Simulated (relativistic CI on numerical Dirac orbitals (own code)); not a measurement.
# Bh⁶⁺: sensitivity of the levels to the model

Base calculation: Dirac-Coulomb-Breit CI, KLI orbitals optimised for each configuration, QED by a radiative potential, unscaled Slater integrals.

CI space (outside the closed core [Xe] 4f14 5d10 6s2): 5f14 6p6 6d, 5f14 6p6 7s, 5f14 6p6 6f, 5f14 6p6 7p, 5f14 6p5 6d2, 5f14 6p6 6g, 5f14 6p6 7d, 5f14 6p6 8s, 5f14 6p6 8p, 5f13 6p6 6d2, 5f14 6p6 5g, 5f14 6p6 7f, 5f13 6p6 6d 7s, 5f14 6p6 9s, 5f14 6p5 6d 6f, 5f14 6p6 9p, 5f13 6p6 6d 5g, 5f14 6p5 6d 7s, 5f13 6p6 6d 7p, 5f14 6p5 6d 6g, 5f14 6p5 6d 7p, 5f13 6p6 6d 6f, 5f13 6p6 6d 7d, 5f13 6p6 6d 8s. Double excitations out of closed p, d and f shells are left out; levels of such configurations are missing from the list, as are those of other unlisted configurations, and high levels can miss mixing partners.

The lowest level and the first level of each name with at least 55 % of one term (blank where a level has no safe partner in the second run):

| Level | Base (cm⁻¹) | Shift (cm⁻¹) |
| --- | --- | --- |
| 5f14 6p6 6d 2D_3/2 | 0 | 0 |
| 5f14 6p6 6d 2D_5/2 | 19027 | -15 |
| 5f14 6p6 7s 2S_1/2 | 56006 | +555 |
| 5f14 6p6 7p 2P°_1/2 | 133112 | +618 |
| 5f14 6p6 7p 2P°_3/2 | 187143 | +63 |
| 5f14 6p6 6f 2F°_5/2 | 268542 | +938 |
| 5f14 6p6 6f 2F°_7/2 | 270739 | +836 |
| 5f14 6p6 7d 2D_3/2 | 286241 | -108 |
| 5f14 6p5 6d2 4D°_1/2 | 289042 | +2453 |
| 5f14 6p6 7d 2D_5/2 | 293212 | -108 |
| 5f14 6p6 8s 2S_1/2 | 296800 | -362 |
| 5f13 6p6 6d2 4I°_13/2 | 314657 | +842 |
| 5f14 6p6 8p 2P°_1/2 | 327582 | +178 |
| 5f13 6p6 6d2 4H°_13/2 | 328243 | +76 |

At this charge configurations can still be misplaced by up to about 7 % of their energy. Levels and lines within the n = 5 or 6 shells can be off by up to 10 % or somewhat more, and those that change n by about 2 %, since core polarisation is missing. Levels that differ in their count of f electrons can be misplaced by several ten thousand cm⁻¹, since the correlation energy of f electrons is missing or only estimated; rates across such gaps can be off by orders of magnitude.

Problem. One thing was changed in a second run, which moved the levels as shown. Which?
A. configuration mixing switched off
B. QED terms removed
C. valence Slater integrals scaled by 0.9
D. Breit term removed

Solution. C. Valence Slater integrals scaled by 0.9. Scaling acts on the splittings between terms and on the mixing, and leaves the fine structure of pure LS terms nearly alone; in jj coupling it moves the levels of one term differently.

LS names give the leading component of a level, which can be under half, so a name can repeat, a term be missing and a line seem to break the LS rules.

Run times: two timed runs behind this needed 5.2 s of wall time each, on one thread of Intel Xeon Platinum 8488C (Sapphire Rapids). The hosts were shared with other jobs.
